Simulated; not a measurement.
Lr, 103 electrons, occupied as [Rn] 5f14 7s2 7p(up 0.5, down 0.5) (fractional occupations, a model configuration).

Calculated with a radial shooting solver on a logarithmic mesh with Libxc functionals: scalar-relativistic Kohn-Sham, r2SCAN, spin-polarised, spherical densities, finite nucleus; meta-GGA in the generalised Kohn-Sham scheme; Fermi nuclear charge, rms radius 5.95 fm (estimated from 0.836 A^(1/3) + 0.57 fm).

Energy parts (eV):
part                       energy
total                 -1020333.50
kinetic                1268462.81
electron-nucleus      -2646027.94
Hartree                 373066.77
exchange-correlation    -15835.14

Orbitals (lengths in bohr, moments of r in powers of bohr):
orbital  occ.  eigenvalue (eV)      <r>
1s          2        -153910.8  0.01142
2s          2        -30158.11  0.04789
2p          6        -23884.09  0.04633
3s          2        -7898.042   0.1240
3p          6        -6195.013   0.1311
3d         10        -4967.394   0.1202
4s          2        -2149.903   0.2657
4p          6        -1595.155   0.2913
4d         10        -1124.901   0.3010
4f         14        -659.3790   0.2898
5s          2        -505.8545   0.5373
5p          6        -327.6209   0.6115
5d         10        -163.9679   0.7026
5f         14         -14.7909   0.9866
6s          2         -74.9169    1.176
6p          6         -33.4038    1.498
7s          2          -6.6245    3.416
7p          1          -1.8912    5.078

The highest occupied level is 7p at -1.891 eV. The density falls to 0.001 e/bohr^3 at r = 5.33 bohr. The electron density at the nucleus is 1.781e+07 e/bohr^3 (large components only).

Run time: the run behind this needed 0.33 s of wall time on one thread of Intel Xeon Platinum 8375C. The host was shared with other jobs, which can slow a run.
